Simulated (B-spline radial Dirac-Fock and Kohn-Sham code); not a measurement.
EELS cross sections of the Cn M3 edge

System: the free copernicium atom in the configuration 1s2 2s2 2p6 3s2 3p6 3d10 4s2 4p6 4d10 4f14 5s2 5p6 5d10 5f14 6s2 6p6 6d10 7s2 (predicted ground configuration). These are calculated numbers from a radial finite-basis atomic code; the model is the first Born approximation with generalised oscillator strengths from a Dirac-Hartree-Slater potential (longitudinal and transverse terms; continuum final states only, so no white lines or fine structure). The edge is taken at 7390.1 eV (orbital energy of the model).

Generalised oscillator strength df/dE of the whole subshell in 10⁻³ per eV, against momentum transfer:

```
q (1/a₀)  30 eV above  50 eV above  200 eV above  250 eV above
  0.0400        0.378        0.373         0.356         0.353
  0.0527        0.378        0.373         0.356         0.353
  0.0695        0.378        0.373         0.356         0.353
  0.0916        0.378        0.373         0.356         0.353
   0.121        0.378        0.373         0.356         0.353
   0.159        0.378        0.373         0.356         0.353
   0.210        0.378        0.373         0.356         0.353
   0.277        0.378        0.373         0.356         0.353
   0.365        0.378        0.373         0.356         0.353
   0.481        0.378        0.373         0.356         0.353
   0.634        0.378        0.373         0.357         0.353
   0.836        0.378        0.373         0.357         0.353
    1.10        0.378        0.374         0.357         0.354
    1.45        0.379        0.374         0.358         0.354
    1.91        0.379        0.375         0.358         0.355
    2.52        0.379        0.376         0.360         0.356
    3.33        0.380        0.377         0.362         0.359
    4.39        0.381        0.380         0.367         0.363
    5.78        0.382        0.384         0.374         0.370
    7.62        0.381        0.388         0.386         0.381
    10.0        0.374        0.387         0.399         0.394
    13.2        0.347        0.367         0.395         0.391
    17.5        0.279        0.301         0.337         0.336
    23.0        0.169        0.184         0.210         0.211
    30.3       0.0671       0.0731        0.0837        0.0844
    40.0       0.0174       0.0190        0.0214        0.0217
```

As q goes to zero the values tend to the optical oscillator strength. At 250 eV above the edge the largest value on this grid is at q = 10.0 per a₀; a free electron at rest would take up the loss of 7640 eV at q = 23.7 per a₀, where the Bethe ridge forms once the loss is well above the edge energy.
